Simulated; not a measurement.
The numbers below are computed, except where a source is named.
Species: Mo3+. Configuration: [Kr] 4d3.

Code: a radial shooting solver on a logarithmic mesh with Libxc functionals. Model: Dirac Kohn-Sham, BLYP, spin-unpolarised, spherical densities, point nucleus; open shells fill j = l - 1/2 first.

Energy parts (eV):
| part | energy |
|---|---|
| total | -110150.446 |
| kinetic | 114228.726 |
| electron-nucleus | -264869.588 |
| Hartree | 43845.357 |
| exchange-correlation | -3354.942 |

Orbitals (lengths in bohr, moments of r in powers of bohr; <r^-3> diverges for s and p1/2; r(max) is where P^2 peaks; r(90%) holds 90 % of the orbital's charge):
orbital  occ.  eigenvalue (eV)  <r^-3>   r(max)  r(90%)      <r>
1s1/2       2        -19849.50       -  0.02287  0.0630  0.03516
2s1/2       2        -2831.015       -   0.1297   0.237   0.1534
2p1/2       2        -2607.284       -   0.1009   0.214   0.1307
2p3/2       4        -2500.662    2398   0.1047   0.220   0.1353
3s1/2       2        -508.5934       -   0.3838   0.634   0.4288
3p1/2       2        -423.4925       -   0.3709   0.641   0.4234
3p3/2       4        -405.9318   400.1   0.3802   0.656   0.4339
3d3/2       4        -255.4303   58.39   0.3207   0.661   0.4132
3d5/2       6        -252.1041   55.67   0.3234   0.666   0.4167
4s1/2       2         -96.0228       -   0.9853    1.59    1.096
4p1/2       2         -71.5172       -    1.048    1.76    1.193
4p3/2       4         -68.9148   59.45    1.072    1.80    1.221
4d3/2       3         -32.9031   5.139    1.306    2.50    1.612
4d5/2       0         -32.6177   4.882    1.316    2.52    1.625

The highest occupied level is 4d3/2 at -32.903 eV. Summed over all electrons, <r^2> = 25.94 bohr^2, which gives a Langevin (diamagnetic) susceptibility term of -20.5 x 10^-6 cm^3/mol. The density falls to 0.001 e/bohr^3 at r = 3.31 bohr. For comparison, the ionisation energy in NIST's Atomic Spectra Database is 40.3 eV (semi-empirical). In exact Kohn-Sham theory the highest level is minus the ionisation energy, but local and semilocal functionals leave it too shallow, through self-interaction and a potential that decays too fast; potentials with the right tail come closer.

Beside tabulated values, note that spin-unpolarised runs miss the spin-polarisation part of the exchange energy of open shells.

Run time: the run behind this took 0.09 s on one thread (processor not recorded).
